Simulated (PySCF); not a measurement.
C2H3AlCl2O2 (SMILES CC(=O)[O][Al]([Cl])[Cl]), singlet, at the geometry of the source list, atoms displaced at random by about 0.03 Å a coordinate.

The PySCF input:
```python
from pyscf import gto, scf

mol = gto.Mole()
mol.atom = '''
    Al   -0.43987160    2.17473180    0.48282631
    Cl    0.76831352    3.23793966   -0.68896301
    Cl   -1.74499499    2.76113377    1.94891361
    O    -0.60198812    0.51299362    0.14799458
    C     0.43030040   -0.41086498    0.13055669
    C     0.04015139   -1.74934681   -0.50278539
    O     1.41412437   -0.24418186    0.73988306
    H     0.98245578   -2.36347176   -0.53298218
    H    -0.22112152   -1.54895542   -1.59646404
    H    -0.73037858   -2.23739539   -0.02599732
'''
mol.basis = 'sto-3g'
mol.verbose = 4
mol.build()

mf = scf.RHF(mol)
mf.kernel()
g = mf.nuc_grad_method()
grad = g.kernel()
```

Problem. What does this run give for the HOMO energy, total energy, number of basis functions, Mulliken (on the basis functions themselves) charges in atom order, dipole moment?

Solution. 
| Quantity | Result |
|---|---|
| HOMO energy | -9.48 eV |
| total energy | -1372.6415 Eh |
| number of basis functions | 50 |
| Mulliken (on the basis functions themselves) charges in atom order | Al1 1.29, Cl2 -0.44, Cl3 -0.45, O4 -0.47, C5 0.33, C6 -0.20, O7 -0.29, H8 0.08, H9 0.07, H10 0.09 |
| dipole moment | 1.86 D |
